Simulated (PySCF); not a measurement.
# Po: excitation energy

Po [Xe] 4f14 5d10 6s2 6p4 (3P) → Po [Xe] 4f14 5d10 6s1 6p5 (3P), as a difference of total energies. Calculation: PySCF 2.14, in def2-TZVPPD with the def2 core potential (60 electrons); scalar relativity through the core potential. Correlated levels: valence and next inner shell: nothing frozen outside the core potential. The calculations carry no spin-orbit coupling.

```
                                method  excitation energy (eV)
                                   UHF                  11.918
    MP2 (valence and next inner shell)                  11.271
SCS-MP2 (valence and next inner shell)                  11.127
   CCSD (valence and next inner shell)                  10.246
CCSD(T) (valence and next inner shell)                   5.545
```

Task: How much does correlation contribute at CCSD(T) (valence and next inner shell)?

Result: 5.545 − (11.918) = -6.373 eV, measured against UHF.

Spin-orbit coupling is strong in these open shells (close to jj coupling). The scalar numbers leave it out and a first-order estimate fails, so it can dominate the gap to the real levels.

The upper state lies above the first ionisation limit, where it may autoionise and the basis confines it.

The coupled-cluster amplitudes are large for the upper state (T1 above 0.03 or a double amplitude above 0.15), so a single reference is strained.
